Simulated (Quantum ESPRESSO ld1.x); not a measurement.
The numbers below are computed, except where a source is named.
All-electron atom: Cf LXXXI in [Ar]. Level of theory: Dirac Kohn-Sham, LDA (Slater exchange, VWN5 correlation), spin-unpolarised, spherical densities, point nucleus (ld1.x of Quantum ESPRESSO 7.5).

Unscreened Slater integrals over Kohn-Sham orbitals (hartree). Large and small components are both included. Empty in this configuration: 3d3/2, 3d5/2, 4s1/2.

F0(4s1/2,4s1/2): 3.7227
F0(4s1/2,3d5/2): 4.6113
G2(4s1/2,3d5/2): 0.46433
F0(4s1/2,3d3/2): 4.6530
G2(4s1/2,3d3/2): 0.45589
F0(4s1/2,3p3/2): 4.5060
G1(4s1/2,3p3/2): 0.49754
F0(4s1/2,3p1/2): 4.6463
G1(4s1/2,3p1/2): 0.49713
F0(3d5/2,3d5/2): 7.6144
F2(3d5/2,3d5/2): 3.9640
F4(3d5/2,3d5/2): 2.5713
F0(3d5/2,3d3/2): 7.7692
F2(3d5/2,3d3/2): 4.0059
G2(3d5/2,3d3/2): 3.8525
G4(3d5/2,3d3/2): 2.4967
F0(3d5/2,3p3/2): 7.0276
F2(3d5/2,3p3/2): 3.3298
G1(3d5/2,3p3/2): 3.3767
G3(3d5/2,3p3/2): 2.3045
F0(3d5/2,3p1/2): 7.5575
G3(3d5/2,3p1/2): 2.7031
F0(3d3/2,3d3/2): 7.9389
F2(3d3/2,3d3/2): 4.0654
F0(3d3/2,3p3/2): 7.1497
F2(3d3/2,3p3/2): 3.3045
G1(3d3/2,3p3/2): 3.2495
G3(3d3/2,3p3/2): 2.2149
F0(3d3/2,3p1/2): 7.7140
G1(3d3/2,3p1/2): 4.2007
F0(3p3/2,3p3/2): 6.7037
F2(3p3/2,3p3/2): 3.2943
F0(3p3/2,3p1/2): 7.1262
G2(3p3/2,3p1/2): 3.1998
F0(3p1/2,3p1/2): 7.6892

Time and hardware: the run behind this took 0.61 s of wall time on one thread (processor not recorded).
